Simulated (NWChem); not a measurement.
|  | SMILES | formula | geometry optimised at |
|---|---|---|---|
| A | [O]=[Mo](=[NH])([Cl])[SH] | MoNH2SOCl | PBE0/def2-SVP |
| B | Cl[SiH2][SiH3] | Si2H5Cl | PBE0/def2-SVP |
| C | [NH]=[Mo](=[O])([F])[F] | MoNHOF2 | PBE0/def2-SVP |
| D | O=C1OCC(C)O1 | C4H6O3 | B3LYP/6-31G* (spherical d) |

### Question
Rank by dipole moment, lowest first, as NWChem gives it at M05-2X/def2-SVP; def2 core potentials past Kr. Flexible species stand in one conformer each, which need not be the lowest.

### Answer
B (1.51 D), C (2.04 D), A (2.83 D), D (5.74 D)
